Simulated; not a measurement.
The gradient vanishes at this geometry of GaF2Cl (point group C2v).

```xyz
4

Ga    -0.0682     0.0000     0.0000
F     -0.9888     0.0000     1.4897
F     -0.9888     0.0000    -1.4897
Cl     2.0458     0.0000     0.0000
```
Charge 0, spin multiplicity 1.

Q: Minimum or saddle, according to PBE/def2-TZVP, restricted?

A: Minimum. Harmonic wavenumbers (cm⁻¹): 136, 171, 179, 425, 662, 699.
